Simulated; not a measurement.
A set of 12 reactions (ligand exchange), with CCSD(T)/CBS values in kJ/mol:

```csv
reaction,ΔE
`[BH2][Zn][OH]` + H₂S → `[OH][Zn][SH]` + BH₃,-101.1
`BC=O` + `[SiH3][SiH2][SeH]` → `B[Se][SiH2][SiH3]` + `C=O`,-98.5
`ClB(Cl)[SiH2][GeH3]` + CH₃NH₂ → `CNB(Cl)Cl` + `[SiH3][GeH3]`,-143.0
`F[Si](F)(Cl)N[SiH2]Cl` + `N[SiH3]` → `[SiH3]N[SiH2]Cl` + `N[Si](F)(F)Cl`,-7.6
`BC1C=N1` + `CNBN` → `BNBNC` + `C1=NC1`,-98.1
`CC1=[C]([AlH2])C1` + `BBO` → `BB[O][AlH2]` + `CC1=CC1`,-93.3
`O[SiH2]CCl` + H₂Te → `ClC[SiH2][TeH]` + H₂O,25.3
`[F][Mg][SH]` + CH₃SH → `C[S][Mg][SH]` + H–F,60.5
`NB[SiH2][SeH]` + `CCN` → `CCNBN` + `[SiH3][SeH]`,-106.5
`BC1C=N1` + `[SiH3][SiH2][SeH]` → `B[Se][SiH2][SiH3]` + `C1=NC1`,-67.6
`C[O][Al]([O]C)[O]C` + H–F → `C[O][Al]([F])[O]C` + CH₃OH,-45.1
`CN[SiH2]CN` + NH₃ → `NC[SiH2]N` + CH₃NH₂,1.0
```

Calculated with an electronic-structure code (gas phase, PBE0-D4/def2-TZVP geometries, no zero-point term in ΔE). CCSD(T)/CBS adds triple-zeta CCSD(T) − MP2 to the extrapolated MP2 energy (def2 sets, frozen cores). This one scheme is used for every species. DFT in def2-TZVPP. def2 core potentials past Kr. For Ge, Mg, Se, Te outer-core shells are correlated without core-valence functions, which leaves a few kJ/mol of doubt a bond. Scalar relativity is left out up to krypton. One conformer a species, not always the lowest.

(1) Give the mean, mean absolute and largest difference (level minus CCSD(T)/CBS, kJ/mol) for: PBE-D4, r2SCAN-D4, PBE0-D4, ωB97X-V, B2PLYP, r2SCAN, HF/def2-TZVPP, MP2/def2-TZVPP, CCSD/def2-TZVPP, CCSD(T)/def2-TZVPP, MP2/def2-QZVPP, SCS-MP2/def2-QZVPP, HF/CBS(def2), CCSD/CBS(def2). (Estimate.)

The largest T1 diagnostic in the set is 0.021, for `BC=O` (customary mark 0.02).

CCSD(T)/CBS is a level of theory with its own doubt, and the functionals carry their triple-zeta basis error, so these figures describe this set and don't rank the functionals.

Answers

(1) Computed: 
```tsv
level	mean	mean absolute	largest
PBE-D4	5.0	6.2	18.2
r2SCAN-D4	3.3	4.1	11.8
PBE0-D4	1.8	3.3	8.1
ωB97X-V	2.5	3.8	10.9
B2PLYP	1.8	5.3	12.4
r2SCAN	3.3	4.7	12.8
HF/def2-TZVPP	-2.8	10.3	27.4
MP2/def2-TZVPP	-0.9	2.2	-6.2
CCSD/def2-TZVPP	0.7	2.9	12.6
CCSD(T)/def2-TZVPP	1.2	2.0	9.1
MP2/def2-QZVPP	-1.6	2.6	-6.3
SCS-MP2/def2-QZVPP	-0.7	3.2	6.8
HF/CBS(def2)	-2.7	11.5	28.0
CCSD/CBS(def2)	-0.5	1.7	3.5
```

Wall-clock times of runs on species here (2 to 16 atoms): PBE-D4/def2-TZVPP single point (42 runs), 0.2 to 6 s each on 2 to 4 threads, plus one NVIDIA H100 GPU for 3 of the runs; wB97X-V/def2-TZVPP single point (42 runs), 0.4 to 51 s each on 2 to 4 threads, plus one NVIDIA H100 GPU for 3 of the runs; MP2/def2-QZVPP single point (26 runs), 4.2 to 44 s each on 2 to 4 threads, plus one NVIDIA H100 GPU for 2 of the runs; PBE0-D4/def2-TZVP vibrational analysis (33 runs), 0.8 s to 3.6 min each on 2 to 4 threads, plus one NVIDIA H100 GPU for 2 of the runs. They ran on various AMD EPYC, Arm Neoverse and Intel Xeon processors (where recorded). Some hosts and some GPUs were shared with other jobs. The program was a development build.
